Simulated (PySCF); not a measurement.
# What builds the third ionisation energy along the halogens

Calculated with PySCF 2.14 from differences of total energies of unrestricted determinants, without spin-orbit coupling. Each column adds one step, in eV (sums use unrounded values): valence MP2, valence CCSD, valence triples, then the next inner shell at CCSD(T) (F 1s, Cl 2s 2p, I 4s 4p 4d, At 5s 5p 5d). References (NIST) marked * lie between the lowest fine-structure levels; the others compare directly ((s) semi-empirical, (t) theoretical).

```csv
element,UHF,+ MP2,+ CCSD,+ (T),+ inner shell,sum,reference
"F [He] 2s2 2p3 → [He] 2s2 2p2 (ANO-RCC-VTZP, spin-free X2C)",62.221,0.563,-0.222,0.002,0.015,62.578,62.708 (s) *
"Cl [Ne] 3s2 3p3 → [Ne] 3s2 3p2 (ANO-RCC-VTZP, spin-free X2C)",38.969,0.644,-0.065,0.034,-0.011,39.571,39.8 ± 0.11 (s) *
"I [Kr] 4d10 5s2 5p3 → [Kr] 4d10 5s2 5p2 (ANO-RCC-VTZP, spin-free X2C)",29.907,0.444,-0.010,0.025,0.135,30.501,29.57 ± 0.025 *
"At [Xe] 4f14 5d10 6s2 6p3 → [Xe] 4f14 5d10 6s2 6p2 (ANO-RCC-VTZP, spin-free X2C)",28.266,0.381,0.011,0.019,0.169,28.847,26.58 ± 0.05 (s) *
```

What remains against the references is mostly basis incompleteness and, for starred values, spin-orbit coupling.

These are valence bases, so the inner-shell step is incomplete.
